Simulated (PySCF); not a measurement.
Stepwise substitution at one centre (B N(CH3)2-I). All species are isolated molecules in the gas phase. One relaxed conformer stands for each flexible species; it need not be the lowest. Strings in code marks are SMILES.

The HOMO from two functionals at the same geometries (B3LYP-D3(BJ)/def2-SVP), both in PySCF: PBE-D3(BJ)/def2-TZVP and ωB97X-D3(BJ)/def2-TZVP. 

```csv
species,PBE-D3(BJ)/def2-TZVP (eV),ωB97X-D3(BJ)/def2-TZVP (eV)
0 of 3 N(CH3)2 replaced by I,-4.60,-8.25
"1 of 3 N(CH3)2 replaced by I (`B(I)(N(C)C)N(C)C` (C–N–B–I torsion 150°, I–B–N–C torsion -24°))",-5.16,-8.72
2 of 3 N(CH3)2 replaced by I (`B(I)(N(C)C)I` (C–N–B–I torsion 0°)),-5.92,-9.29
3 of 3 N(CH3)2 replaced by I,-6.29,-9.68
```

Over these rows, drawn at random from the members with no instability flagged (it was tested for open shells, ions and some series alone), PBE minus ωB97X-D3(BJ): mean +3.49 eV, from +3.36 eV to +3.65 eV.
